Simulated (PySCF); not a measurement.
PySCF job for C2H9FOSi2, SMILES C[SiH2]CO[SiH2]F, PBE/def2-TZVP. Geometry: r2SCAN-D4/def2-SVP. The structure was generated by enumeration, and PubChem lists no compound with its InChIKey, so it may never have been made. Other conformers were not sampled.

```python
import numpy as np
from pyscf import gto, scf, dft, lo
from pyscf.data import radii
from pyscf.prop.polarizability import rks as pol

mol = gto.M(
    atom='''
    C     2.83925231   -0.31715269    0.25631534
    Si    1.85290919    0.17168567   -1.25982339
    C     0.09519237    0.66034522   -0.72595354
    O    -0.45526532   -0.44306914    0.00763731
    Si   -2.00178521   -0.46514392    0.58358719
    F    -2.17887966    0.65907712    1.74296417
    H     2.97170973    0.54003810    0.93564191
    H     3.83680468   -0.70063621   -0.00841091
    H     2.29908454   -1.10516029    0.80441053
    H     2.46542554    1.34143248   -1.96713331
    H     1.75463003   -0.96878237   -2.22131109
    H     0.12377653    1.56840725   -0.09192249
    H    -0.53604443    0.90471404   -1.60373608
    H    -2.97253945   -0.11456723   -0.48872487
    H    -2.21321121   -1.80332612    1.17854644
    ''',
    basis='def2-TZVP',
    charge=0,
    spin=0,
    max_memory=1600,
    verbose=4,
)
mf = dft.RKS(mol, xc='pbe').density_fit(auxbasis='def2-universal-jkfit')
mf.grids.level = 3
mf.conv_tol = 1e-10
mf.max_cycle = 100
mf.kernel()
mf.analyze()

# [left out here: the lines that compute and print the populations, bond orders and multipoles]
```

Log of the run:

```
[...]
MO #236 energy= 6.76678725545176   occ= 0
MO #237 energy= 6.78190006852358   occ= 0
MO #238 energy= 6.8001591313153    occ= 0
MO #239 energy= 6.86040014360427   occ= 0
MO #240 energy= 6.94264446328171   occ= 0
MO #241 energy= 7.09076953203247   occ= 0
MO #242 energy= 8.15634159061766   occ= 0
MO #243 energy= 8.16874754104208   occ= 0
MO #244 energy= 8.40171388491874   occ= 0
MO #245 energy= 8.42476703754743   occ= 0
MO #246 energy= 8.59055392153481   occ= 0
MO #247 energy= 11.2018048478879   occ= 0
MO #248 energy= 11.2939511669338   occ= 0
MO #249 energy= 21.8939913266787   occ= 0
MO #250 energy= 21.9774962898579   occ= 0
MO #251 energy= 43.4297524457082   occ= 0
MO #252 energy= 56.4151334258857   occ= 0
 ** Mulliken pop on meta-lowdin orthogonal AOs  **
 ** Mulliken pop  **
pop of  0 C 1s            1.99985
pop of  0 C 2s            1.08086
pop of  0 C 3s            0.00161
pop of  0 C 4s            0.00237
pop of  0 C 5s            0.00016
pop of  0 C 2px           1.15787
pop of  0 C 2py           1.14808
pop of  0 C 2pz           1.18950
pop of  0 C 3px           0.00167
pop of  0 C 3py           0.00146
pop of  0 C 3pz           0.00132
pop of  0 C 4px           0.00045
pop of  0 C 4py           0.00025
pop of  0 C 4pz           0.00024
pop of  0 C 3dxy          0.00068
pop of  0 C 3dyz          0.00059
pop of  0 C 3dz^2         0.00035
pop of  0 C 3dxz          0.00078
pop of  0 C 3dx2-y2       0.00064
pop of  0 C 4dxy          0.00018
pop of  0 C 4dyz          0.00036
pop of  0 C 4dz^2         0.00026
pop of  0 C 4dxz          0.00016
pop of  0 C 4dx2-y2       0.00016
pop of  0 C 4f-3          0.00027
pop of  0 C 4f-2          0.00062
pop of  0 C 4f-1          0.00017
pop of  0 C 4f+0          0.00010
pop of  0 C 4f+1          0.00028
pop of  0 C 4f+2          0.00063
pop of  0 C 4f+3          0.00013
pop of  1 Si 1s           1.99998
pop of  1 Si 2s           1.99956
pop of  1 Si 3s           1.05801
pop of  1 Si 4s           0.00321
pop of  1 Si 5s           0.00028
pop of  1 Si 2px          1.99978
pop of  1 Si 2py          1.99978
pop of  1 Si 2pz          1.99978
pop of  1 Si 3px          0.68555
pop of  1 Si 3py          0.83481
pop of  1 Si 3pz          0.75565
pop of  1 Si 4px          0.00739
pop of  1 Si 4py          0.00679
pop of  1 Si 4pz          0.00701
pop of  1 Si 5px          0.00098
pop of  1 Si 5py          0.00054
pop of  1 Si 5pz          0.00085
pop of  1 Si 6px          0.00012
pop of  1 Si 6py          0.00008
pop of  1 Si 6pz          0.00011
pop of  1 Si 3dxy         0.00336
pop of  1 Si 3dyz         0.00788
pop of  1 Si 3dz^2        0.00266
pop of  1 Si 3dxz         0.00387
pop of  1 Si 3dx2-y2      0.00516
pop of  1 Si 4dxy         0.00129
pop of  1 Si 4dyz         0.00267
pop of  1 Si 4dz^2        0.00089
pop of  1 Si 4dxz         0.00159
pop of  1 Si 4dx2-y2      0.00155
pop of  1 Si 4f-3         0.00024
pop of  1 Si 4f-2         0.00052
pop of  1 Si 4f-1         0.00018
pop of  1 Si 4f+0         0.00024
pop of  1 Si 4f+1         0.00031
pop of  1 Si 4f+2         0.00064
pop of  1 Si 4f+3         0.00034
pop of  2 C 1s            1.99986
pop of  2 C 2s            1.05928
pop of  2 C 3s            0.00201
pop of  2 C 4s            0.00255
pop of  2 C 5s            0.00025
pop of  2 C 2px           1.17059
pop of  2 C 2py           0.93109
pop of  2 C 2pz           1.05180
pop of  2 C 3px           0.00165
pop of  2 C 3py           0.00326
pop of  2 C 3pz           0.00263
pop of  2 C 4px           0.00057
pop of  2 C 4py           0.00058
pop of  2 C 4pz           0.00063
pop of  2 C 3dxy          0.00130
pop of  2 C 3dyz          0.00206
pop of  2 C 3dz^2         0.00198
pop of  2 C 3dxz          0.00141
pop of  2 C 3dx2-y2       0.00245
pop of  2 C 4dxy          0.00019
pop of  2 C 4dyz          0.00017
pop of  2 C 4dz^2         0.00008
pop of  2 C 4dxz          0.00036
pop of  2 C 4dx2-y2       0.00036
pop of  2 C 4f-3          0.00017
pop of  2 C 4f-2          0.00035
pop of  2 C 4f-1          0.00012
pop of  2 C 4f+0          0.00013
pop of  2 C 4f+1          0.00032
pop of  2 C 4f+2          0.00081
pop of  2 C 4f+3          0.00010
pop of  3 O 1s            1.99993
pop of  3 O 2s            1.62750
pop of  3 O 3s            0.00311
pop of  3 O 4s            0.00100
pop of  3 O 5s            0.00011
pop of  3 O 2px           1.62970
pop of  3 O 2py           1.59609
pop of  3 O 2pz           1.70396
pop of  3 O 3px           0.00348
pop of  3 O 3py           0.00426
pop of  3 O 3pz           0.00466
pop of  3 O 4px           0.00138
pop of  3 O 4py           0.00018
pop of  3 O 4pz           0.00038
pop of  3 O 3dxy          0.00175
pop of  3 O 3dyz          0.00150
pop of  3 O 3dz^2         0.00122
pop of  3 O 3dxz          0.00205
pop of  3 O 3dx2-y2       0.00316
pop of  3 O 4dxy          0.00021
pop of  3 O 4dyz          0.00009
pop of  3 O 4dz^2         0.00022
pop of  3 O 4dxz          0.00032
pop of  3 O 4dx2-y2       0.00036
pop of  3 O 4f-3          0.00006
pop of  3 O 4f-2          0.00017
pop of  3 O 4f-1          0.00007
pop of  3 O 4f+0          0.00013
pop of  3 O 4f+1          0.00019
pop of  3 O 4f+2          0.00025
pop of  3 O 4f+3          0.00017
pop of  4 Si 1s           1.99998
pop of  4 Si 2s           1.99957
pop of  4 Si 3s           0.96791
pop of  4 Si 4s           0.00851
pop of  4 Si 5s           0.00051
pop of  4 Si 2px          1.99979
pop of  4 Si 2py          1.99980
pop of  4 Si 2pz          1.99980
pop of  4 Si 3px          0.54894
pop of  4 Si 3py          0.65273
pop of  4 Si 3pz          0.61753
pop of  4 Si 4px          0.01369
pop of  4 Si 4py          0.01342
pop of  4 Si 4pz          0.01300
pop of  4 Si 5px          0.00178
pop of  4 Si 5py          0.00121
pop of  4 Si 5pz          0.00140
pop of  4 Si 6px          0.00021
pop of  4 Si 6py          0.00013
pop of  4 Si 6pz          0.00015
pop of  4 Si 3dxy         0.01054
pop of  4 Si 3dyz         0.00751
pop of  4 Si 3dz^2        0.01401
pop of  4 Si 3dxz         0.01588
pop of  4 Si 3dx2-y2      0.01208
pop of  4 Si 4dxy         0.00173
pop of  4 Si 4dyz         0.00354
pop of  4 Si 4dz^2        0.00153
pop of  4 Si 4dxz         0.00358
pop of  4 Si 4dx2-y2      0.00314
pop of  4 Si 4f-3         0.00047
pop of  4 Si 4f-2         0.00065
pop of  4 Si 4f-1         0.00043
pop of  4 Si 4f+0         0.00021
pop of  4 Si 4f+1         0.00052
pop of  4 Si 4f+2         0.00136
pop of  4 Si 4f+3         0.00027
pop of  5 F 1s            1.99995
pop of  5 F 2s            1.85055
pop of  5 F 3s            0.00247
pop of  5 F 4s            0.00048
pop of  5 F 5s            0.00007
pop of  5 F 2px           1.91171
pop of  5 F 2py           1.85455
pop of  5 F 2pz           1.85191
pop of  5 F 3px           0.00168
pop of  5 F 3py           0.00165
pop of  5 F 3pz           0.00163
pop of  5 F 4px           0.00015
pop of  5 F 4py           0.00063
pop of  5 F 4pz           0.00066
pop of  5 F 3dxy          0.00093
pop of  5 F 3dyz          0.00325
pop of  5 F 3dz^2         0.00162
pop of  5 F 3dxz          0.00100
pop of  5 F 3dx2-y2       0.00125
pop of  5 F 4dxy          0.00015
pop of  5 F 4dyz          0.00062
pop of  5 F 4dz^2         0.00027
pop of  5 F 4dxz          0.00017
pop of  5 F 4dx2-y2       0.00024
pop of  5 F 4f-3          0.00002
pop of  5 F 4f-2          0.00004
pop of  5 F 4f-1          0.00009
pop of  5 F 4f+0          0.00003
pop of  5 F 4f+1          0.00001
pop of  5 F 4f+2          0.00008
pop of  5 F 4f+3          0.00001
pop of  6 H 1s            0.86114
pop of  6 H 2s            0.00365
pop of  6 H 3s            0.00234
pop of  6 H 2px           0.00006
pop of  6 H 2py           0.00031
pop of  6 H 2pz           0.00029
pop of  7 H 1s            0.85796
pop of  7 H 2s            0.00360
pop of  7 H 3s            0.00234
pop of  7 H 2px           0.00043
pop of  7 H 2py           0.00010
pop of  7 H 2pz           0.00013
pop of  8 H 1s            0.85283
pop of  8 H 2s            0.00425
pop of  8 H 3s            0.00251
pop of  8 H 2px           0.00019
pop of  8 H 2py           0.00028
pop of  8 H 2pz           0.00022
pop of  9 H 1s            1.08938
pop of  9 H 2s            0.00285
pop of  9 H 3s            0.00065
pop of  9 H 2px           0.00058
pop of  9 H 2py           0.00191
pop of  9 H 2pz           0.00068
pop of  10 H 1s           1.08558
pop of  10 H 2s           0.00301
pop of  10 H 3s           0.00052
pop of  10 H 2px          0.00006
pop of  10 H 2py          0.00188
pop of  10 H 2pz          0.00122
pop of  11 H 1s           0.87670
pop of  11 H 2s           0.00456
pop of  11 H 3s           0.00271
pop of  11 H 2px          0.00020
pop of  11 H 2py          0.00047
pop of  11 H 2pz          0.00042
pop of  12 H 1s           0.87924
pop of  12 H 2s           0.00424
pop of  12 H 3s           0.00265
pop of  12 H 2px          0.00039
pop of  12 H 2py          0.00018
pop of  12 H 2pz          0.00050
pop of  13 H 1s           1.11442
pop of  13 H 2s           0.00409
pop of  13 H 3s           0.00144
pop of  13 H 2px          0.00197
pop of  13 H 2py          0.00054
pop of  13 H 2pz          0.00259
pop of  14 H 1s           1.09354
pop of  14 H 2s           0.00438
pop of  14 H 3s           0.00095
pop of  14 H 2px          0.00018
pop of  14 H 2py          0.00373
pop of  14 H 2pz          0.00110
 [note: PySCF takes these on meta-Lowdin orbitals]
 ** Mulliken atomic charges  **
charge of    0C =     -0.59205
charge of    1Si =      0.60635
charge of    2C =     -0.23913
charge of    3O =     -0.58765
charge of    4Si =      1.08249
charge of    5F =     -0.48786
charge of    6H =      0.13221
charge of    7H =      0.13543
charge of    8H =      0.13972
charge of    9H =     -0.09605
charge of   10H =     -0.09228
charge of   11H =      0.11493
charge of   12H =      0.11281
charge of   13H =     -0.12505
charge of   14H =     -0.10388
Dipole moment(X, Y, Z, Debye):  0.36100, -0.05512, -0.60950
Mulliken charges [-0.4694  0.2235 -0.1762 -0.2852  0.5083 -0.2929  0.1321  0.1376  0.1457
 -0.0376 -0.0294  0.1191  0.1149 -0.0533 -0.0373] spin [0. 0. 0. 0. 0. 0. 0. 0. 0. 0. 0. 0. 0. 0. 0.]
lowdin charges [-0.4657  0.2639 -0.454   0.0817  0.0566  0.      0.1327  0.1324  0.1366
 -0.026  -0.0256  0.1292  0.127  -0.0472 -0.0416] spin [0. 0. 0. 0. 0. 0. 0. 0. 0. 0. 0. 0. 0. 0. 0.]
meta_lowdin charges [-0.5921  0.6063 -0.2391 -0.5876  1.0825 -0.4879  0.1322  0.1354  0.1397
 -0.0961 -0.0923  0.1149  0.1128 -0.1251 -0.1039] spin [0. 0. 0. 0. 0. 0. 0. 0. 0. 0. 0. 0. 0. 0. 0.]
IAO charges [-0.7267  0.7574 -0.3436 -0.6193  1.2264 -0.5235  0.1604  0.1638  0.1683
 -0.1247 -0.1184  0.1428  0.1403 -0.1633 -0.1401] spin [0. 0. 0. 0. 0. 0. 0. 0. 0. 0. 0. 0. 0. 0. 0.]
bond order C1-Si2: Mayer 1.024, Wiberg (Lowdin) 1.253
bond order Si2-C3: Mayer 0.980, Wiberg (Lowdin) 1.133
bond order Si2-O4: Mayer 0.029, Wiberg (Lowdin) 0.138
bond order C3-O4: Mayer 0.916, Wiberg (Lowdin) 1.436
bond order C3-Si5: Mayer 0.063, Wiberg (Lowdin) 0.208
bond order O4-Si5: Mayer 1.238, Wiberg (Lowdin) 1.620
bond order Si5-F6: Mayer 1.134, Wiberg (Lowdin) 1.737
bond order C1-H7: Mayer 0.945, Wiberg (Lowdin) 0.900
bond order C1-H8: Mayer 0.947, Wiberg (Lowdin) 0.901
bond order C1-H9: Mayer 0.942, Wiberg (Lowdin) 0.895
bond order Si2-H10: Mayer 0.936, Wiberg (Lowdin) 0.912
bond order Si2-H11: Mayer 0.948, Wiberg (Lowdin) 0.916
bond order C3-H12: Mayer 0.932, Wiberg (Lowdin) 0.878
bond order C3-H13: Mayer 0.934, Wiberg (Lowdin) 0.878
bond order Si5-H14: Mayer 0.916, Wiberg (Lowdin) 0.935
bond order Si5-H15: Mayer 0.931, Wiberg (Lowdin) 0.944
dipole / D [ 0.361  -0.0551 -0.6095] traceless quadrupole (Buckingham) / D A [[ 2.9847  2.63    4.867 ]
 [ 2.63    0.7362 -2.4199]
 [ 4.867  -2.4199 -3.7209]]
ESP charges [-0.6078  0.4865 -0.3301 -0.2144  0.4838 -0.2389  0.1706  0.1637  0.1609
 -0.1255 -0.1089  0.1649  0.1255 -0.0714 -0.0591]
Isotropic polarizability 82.0248797571
Polarizability anisotropy 17.3471342357
```

The run converged. Polarizabilities are in bohr³. The printed anisotropy uses only the diagonal elements of the tensor in these axes; it leaves out the off-diagonal ones (xy 1.90, xz -4.49, yz -4.59), so the rotationally invariant anisotropy is larger.
